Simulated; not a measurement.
`[SeH][SeH]` + `FCO[SiH3]` → `FCO[SiH2][SeH]` + H₂Se  (formal exchange of groups at the Se–Se bond)

Program: an electronic-structure code. Geometries: PBE0-D4/def2-TZVP. ΔE: electronic, gas phase. CCSD(T)/CBS adds triple-zeta CCSD(T) − MP2 to the extrapolated MP2 energy (def2 sets, frozen cores). DFT in def2-TZVPP. B3LYP here is the variant with VWN-RPA as its local correlation; programs differ in this. For Se outer-core shells are correlated without core-valence functions, which leaves a few kJ/mol of doubt a bond. Scalar relativity is left out up to krypton. Each species was taken in one conformer, which may not be the lowest.

(1) Is it downhill or uphill in electronic energy at CCSD(T)/CBS, and by how much? (Estimate.)

(2) What do these levels give: r2SCAN-D4, PBE0-D4, B3LYP-D4, PBE, CCSD(T)/def2-TZVPP, MP2/CBS(def2)? (Best estimate.)

Largest T1 diagnostic among the species: 0.012.

Answers

(1) The program gave: Downhill: ΔE = -75.9 kJ/mol.

(2) The program gave: r2SCAN-D4 -73.7, PBE0-D4 -72.1, B3LYP-D4 -64.9, PBE -65.2, CCSD(T)/def2-TZVPP -75.0, MP2/CBS(def2) -79.6 kJ/mol.

From PBE to PBE0 (25 % exact exchange), in def2-TZVPP and without D4, ΔE moves by −4.0 kJ/mol. In def2-TZVPP, CCSD(T) changes the Hartree–Fock value by −11.6 kJ/mol (the triples alone add −0.8 kJ/mol) and MP2 changes it by −15.2 kJ/mol.

Wall times of runs on species here (3 to 10 atoms): PBE0-D4/def2-TZVPP single point (4 runs), 0.56 to 3.3 s each; CCSD(T)/def2-TZVPP single point (4 runs), 1.4 s to 2.4 min each. They ran on 2 to 4 threads of various AMD EPYC, Arm Neoverse and Intel Xeon processors. The hosts were shared with other jobs. The program was a development build.
